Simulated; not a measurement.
Results of a calculation; reference values are marked as such.
A nucleus of charge 83.75 with 81 electrons, configuration [Hg] 6p1. Level of theory: scalar-relativistic Kohn-Sham, PBE, spin-polarised, spherical densities, point nucleus; open shells are filled with parallel spins first (spin-orbit coupling, left out, can overturn this in heavy ions) (a radial shooting solver on a logarithmic mesh with Libxc functionals).

Normalised radial functions P(r) = r R(r), r in bohr:

r          5p down    6p up  6p down
0.000597    0.0014   0.0005   0.0005
0.0008091   0.0023   0.0008   0.0008
0.001088    0.0038   0.0013   0.0013
0.001474    0.0062   0.0022   0.0022
0.001982    0.0100   0.0036   0.0036
0.002686    0.0163   0.0058   0.0058
0.003612    0.0261   0.0093   0.0094
0.004895    0.0421   0.0150   0.0151
0.006581    0.0660   0.0236   0.0237
0.008919    0.1023   0.0366   0.0367
0.01209     0.1533   0.0548   0.0550
0.01625     0.2163   0.0773   0.0775
0.02203     0.2854   0.1020   0.1022
0.02961     0.3326   0.1188   0.1191
0.04013     0.3157   0.1125   0.1128
0.05396     0.1849   0.0656   0.0657
0.07313    -0.0799  -0.0293  -0.0294
0.09832    -0.3686  -0.1321  -0.1325
0.1333     -0.4597  -0.1629  -0.1633
0.1806     -0.1332  -0.0432  -0.0433
0.2428      0.4329   0.1588   0.1592
0.3291      0.6776   0.2339   0.2345
0.4424      0.1724   0.0314   0.0312
0.5996     -0.7413  -0.2887  -0.2897
0.8061     -1.2290  -0.3547  -0.3549
1.093      -1.0076  -0.0215  -0.0193
1.469      -0.4996   0.4568   0.4599
1.991      -0.1441   0.7431   0.7411
2.698      -0.0223   0.6588   0.6571
3.627      -0.0017   0.3660   0.3685
4.916      0.0000   0.1170   0.1175
6.609      0.0000   0.0194   0.0200

5p down: eigenvalue -129.59 eV, 3 radial nodes at r = 0.0675, 0.194, 0.469 bohr, <r> = 0.927 bohr, 90 % of the charge inside 1.33 bohr. 6p up: eigenvalue -27.591 eV, 4 radial nodes at r = 0.0673, 0.193, 0.456, 1.11 bohr, <r> = 2.42 bohr, 90 % of the charge inside 3.48 bohr. 6p down (empty): eigenvalue -26.665 eV, 4 radial nodes at r = 0.0673, 0.193, 0.455, 1.11 bohr, <r> = 2.42 bohr, 90 % of the charge inside 3.49 bohr.

The run behind this took 0.47 s on one thread (processor not recorded).
